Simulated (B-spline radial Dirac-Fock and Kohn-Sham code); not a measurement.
## X-ray scattering factor of Ds⁷⁸⁺

System: Ds⁷⁸⁺, [Ar] 3d10 4s2 4p2 (predicted ground configuration).

Input file task.json (cfg lists n, l and occupation; rrms is the nuclear radius in fm):

```json
{"items": [{
  "Z": 110,
  "q": 78,
  "cfg": [[1, 0, 2], [2, 0, 2], [2, 1, 6], [3, 0, 2], [3, 1, 6], [3, 2, 10], [4, 0, 2], [4, 1, 2]],
  "A": 282,
  "rrms": 6.0522,
  "do": ["scatter"],
  "s": [0.0, 0.05, 0.1, 0.15, 0.2, 0.25, 0.3, 0.35, 0.4, 0.45, 0.5, 0.6, 0.7, 0.8, 0.9, 1.0, 1.1, 1.2, 1.4, 1.6, 1.8, 2.0, 2.5, 3.0, 3.5, 4.0, 5.0, 6.0],
  "pz": [0, 0.1, 0.2, 0.3, 0.4, 0.5, 0.6, 0.8, 1.0, 1.2, 1.4, 1.6, 1.8, 2.0, 2.5, 3.0, 4.0, 5.0, 7.0, 10.0, 15.0, 20.0, 30.0, 40.0, 60.0, 100.0],
  "hv_scatter": [1000, 5000, 10000, 17479.3, 20000, 50000, 500000, 1000000]
}]}
```

Run with: `python xray_run.py task.json out`

Model: Dirac-Fock orbitals of the configuration average with a finite nucleus. Program: a B-spline atomic structure program. f₀ is the Fourier transform of the spherical electron density, S the Waller-Hartree incoherent function, and s = sin θ/λ. The electron scattering factor follows from the Mott-Bethe formula f_e = 0.023934 Å⁻¹·(Z − f₀)/s².

```tsv
s (Å⁻¹)	f₀	S	f_e (Å)
0	32.000	0.000	–
0.05	31.991	0.010	746.829
0.1	31.963	0.039	186.773
0.15	31.917	0.089	83.059
0.2	31.853	0.157	46.759
0.25	31.771	0.244	29.957
0.3	31.671	0.349	20.830
0.35	31.554	0.472	15.327
0.4	31.420	0.612	11.755
0.45	31.270	0.768	9.305
0.5	31.103	0.939	7.553
0.6	30.723	1.323	5.271
0.7	30.286	1.756	3.894
0.8	29.795	2.228	2.999
0.9	29.258	2.733	2.386
1	28.680	3.261	1.946
1.1	28.066	3.805	1.621
1.2	27.423	4.358	1.373
1.4	26.072	5.471	1.025
1.6	24.673	6.564	0.798
1.8	23.263	7.619	0.641
2	21.875	8.627	0.527
2.5	18.638	10.939	0.350
3	15.848	12.979	0.250
3.5	13.511	14.781	0.189
4	11.571	16.378	0.147
5	8.673	19.117	0.097
6	6.847	21.405	0.069
```

f₀ starts at the number of electrons, 32, and has fallen to half at s ≈ 2.97 Å⁻¹. The sum of ⟨r²⟩ over the electrons is 0.5001 bohr². For an ion f_e diverges as s goes to zero, because of the net charge.

Values without a named source are computed, but for edge energies of neutral atoms, which are taken from tables.
